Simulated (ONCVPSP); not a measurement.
## Pseudopotential generation for astatine (At): ONCV, PBE, fully relativistic.

| Item | Value |
| --- | --- |
| Element | At |
| Generator | ONCVPSP 4.0.1 |
| Type | optimised norm-conserving Vanderbilt (ONCV) |
| Functional | PBE |
| Relativity | fully relativistic |
| Frozen core | [Kr] 4d10 4f14 |
| Valence charge | 25 |
| Reference configuration | 5s2 5p6 5d10 6s2 6p4.5 (charge +0.5) |
| Partial waves | 5s+6s: rc 1.35 bohr, ncon 3, nbas 7, qcut 11 1/bohr, 2 projectors; 5p+6p: rc 1.25 bohr, ncon 4, nbas 7, qcut 11.2 1/bohr, 2 projectors; 5d: rc 1.65 bohr, ncon 4, nbas 9, qcut 10.7 1/bohr, 3 projectors, debl 2.1 Ha |
| Local potential | polynomial inside 0.90 bohr (lpopt 5, dvloc0 4 Ha) |
| Core correction | Teter function, fcfact 4.25, rcfact 1.25 |

Open shells are filled in proportion to 2j + 1.

Poles of the logarithmic derivatives, all-electron (AE) and pseudo (PS). s: poles at -6.5 (AE) and -6.5, 4.3 (PS) Ha. p3/2: poles at -2.5 (AE) and -2.5 (PS) Ha. p1/2: poles at -4.2 (AE) and -4.2 (PS) Ha. d5/2: poles at -0.9 (AE) and -0.9 (PS) Ha. d3/2: poles at -1.1 (AE) and -1.1 (PS) Ha. Test radii: s 1.37, p3/2 1.27, p1/2 1.27, d5/2 1.67, d3/2 1.67 bohr.

* Cutoffs needed: 47 Ha and 54 Ha (the cutoffs (Ha) at which the residual kinetic energy of the hardest occupied pseudo-wave falls to 1 and 0.1 mHa per electron)
* Ghost test: no bound ghost flagged; GHOST(+) flagged for s at 119.7 eV, p3/2 at 444.8 eV
* Largest excitation error: +3.6 meV (all-electron minus pseudo) for 5s2 5p6 5d10 6s2 6p1, out of 4 test configurations
* rms error of d²Exc/dni dnj: 7.63 mHa without and 4.35 mHa with the model core

Timing: the ONCVPSP run behind this took 9.7 s of wall time on one thread (processor not recorded).
